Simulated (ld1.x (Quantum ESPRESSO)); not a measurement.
# francium: TM pseudisation with PBE, scalar-relativistic reference atom.

* Element: Fr
* Generator: ld1.x (Quantum ESPRESSO) 7.5
* Type: norm-conserving Troullier–Martins (Kleinman–Bylander form)
* Functional: PBE
* Relativity: scalar-relativistic
* Frozen core: [Xe] 4f14 5d10
* Valence charge: 9
* Reference configuration: 6s2 6p6 7s1 7p0
* Partial waves: 6s (bound): rc 2.75 bohr; 6p (bound): rc 3.50 bohr; 6d channel at 0.45 Ry: rc 3.20 bohr
* Local potential: all-electron potential smoothed inside 2.20 bohr (lloc = -1)
* Core correction: none

Occupied shells without a wave of their own: 7s. They enter only through the test configuration that unscreens the potential.

All-electron outer shells of the reference configuration (PBE, scalar-relativistic, ld1.x):

```
shell  level (eV)  outermost node (bohr)  outermost maximum (bohr)
   5d      -57.62                   0.47                      0.90
   6s      -28.45                   0.88                      1.58
   6p      -12.21                   1.01                      1.93
   7s       -2.17                   2.12                      4.58
   7p       -0.61                   2.81                      7.00
```

Does the potential have ghost states?

No extra level below or beside the all-electron valence levels (s, p, d, f tested).

Its largest configuration-test error is -1507 meV (6s2 6p6 7s0 7p0), which is poor. 2 of 5 tests not solved or not reliable. Not counted: 6s1 6p6 7s1 7p0 (solver errors, printed error -5.6 eV); 6s2 6p5 7s1 7p0 (solver errors, printed error -5.3 eV).

Run time: the run behind this took 2.9 s on one thread (processor not recorded).
